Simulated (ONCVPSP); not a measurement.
**Transferability test, ONCV potential for plutonium (Pu)**

- Element: Pu
- Generator: ONCVPSP 4.0.1
- Type: optimised norm-conserving Vanderbilt (ONCV)
- Functional: BLYP
- Relativity: scalar-relativistic
- Frozen core: [Xe] 4f14 5d10
- Valence charge: 16
- Reference configuration: 5f5.5 6s2 6p6 6d0.5 7s2
- Partial waves: 6s+7s: rc 2.70 bohr, ncon 4, nbas 9, qcut 4.6 1/bohr, 2 projectors; 6p: rc 2.80 bohr, ncon 4, nbas 7, qcut 3.9 1/bohr, 2 projectors, debl 0.6 Ha; 6d: rc 3.20 bohr, ncon 4, nbas 9, qcut 3.8 1/bohr, 2 projectors, debl 0.8 Ha; 5f: rc 1.65 bohr, ncon 4, nbas 8, qcut 10.2 1/bohr, 2 projectors, debl 3.3 Ha
- Local potential: polynomial inside 1.60 bohr (lpopt 5, dvloc0 6 Ha)
- Core correction: none

In the p channel the program set the typed energies aside and used -0.857, 0.250 Ha.

Energies are relative to the spin-unpolarised reference configuration 5f5.5 6s2 6p6 6d0.5 7s2; without spin polarisation the order of configurations can differ from experiment.

Q: Give the all-electron excitation energy and the error of the potential for: 5f6 6s2 6p6 6d0 7s2; 5f6 6s2 6p6 6d0 7s1; 5f6 6s2 6p6 6d0 7s0; 5f7 6s2 6p6 6d0 7s0.

A:

| valence configuration | charge | ΔE all-electron (eV) | error AE − PS (meV) |
| --- | --- | --- | --- |
| 5f6 6s2 6p6 6d0 7s2 | 0 | -0.573 | -17 |
| 5f6 6s2 6p6 6d0 7s1 | +1 | 5.724 | -14 |
| 5f6 6s2 6p6 6d0 7s0 | +2 | 17.555 | -10 |
| 5f7 6s2 6p6 6d0 7s0 | +1 | 8.025 | +16 |

Levels in the configuration 5f6 6s2 6p6 6d0 7s1:

| level | all-electron (eV) | pseudo (eV) |
| --- | --- | --- |
| 5f | -7.927 | -7.966 |
| 6s | -55.067 | -54.933 |
| 6p | -28.407 | -28.361 |
| 7s | -8.971 | -8.961 |

Cost: the ONCVPSP run behind this took 5.8 s of wall time on one thread (processor not recorded).
